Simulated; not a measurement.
Values are calculated unless marked as measured or tabulated.
All-electron atom: neutral meitnerium in [Rn] 5f14 6d5 7s2 7p2 (a chosen configuration; the ground configuration is not known). Level of theory: scalar-relativistic Kohn-Sham, XLYP, spin-polarised, spherical densities, finite nucleus; open shells are filled with parallel spins first (spin-orbit coupling, left out, can overturn this in heavy ions); Fermi nuclear charge, rms radius 6.02 fm (estimated from 0.836 A^(1/3) + 0.57 fm) (a radial shooting solver on a logarithmic mesh with Libxc functionals).

Unscreened Slater integrals over Kohn-Sham orbitals (cm^-1). They are taken over the spin-up orbitals.

| integral | value |
|---|---|
| F0(7p,7p) | 51842 |
| F2(7p,7p) | 27637 |
| F0(7p,6d) | 64039 |
| F2(7p,6d) | 21714 |
| G1(7p,6d) | 11054 |
| G3(7p,6d) | 8460.7 |
| F0(7p,7s) | 60825 |
| G1(7p,7s) | 29205 |
| F0(7p,5f) | 68329 |
| F2(7p,5f) | 8537.6 |
| G2(7p,5f) | 1906.9 |
| G4(7p,5f) | 1724.1 |
| F0(6d,6d) | 108830 |
| F2(6d,6d) | 57804 |
| F4(6d,6d) | 38630 |
| F0(6d,7s) | 89634 |
| G2(6d,7s) | 31911 |
| F0(6d,5f) | 136500 |
| F2(6d,5f) | 40415 |
| F4(6d,5f) | 20128 |
| G1(6d,5f) | 14616 |
| G3(6d,5f) | 12824 |
| G5(6d,5f) | 10251 |
| F0(7s,7s) | 79829 |
| F0(7s,5f) | 101920 |
| G3(7s,5f) | 4650.1 |
| F0(5f,5f) | 255370 |
| F2(5f,5f) | 129630 |
| F4(5f,5f) | 86141 |
| F6(5f,5f) | 63892 |

Derived for the open shells (J is the average intra-shell exchange parameter used in DFT+U). 6d: Racah B = F2/49 - 5 F4/441 = 741.7 cm^-1, C = 35 F4/441 = 3066 cm^-1, C/B = 4.13, F4/F2 = 0.668, J = (F2 + F4)/14 = 6888 cm^-1. 7p: J = F2/5 = 5527 cm^-1.

Cost: the calculation behind this needed 0.43 s of wall time on one thread (processor not recorded).
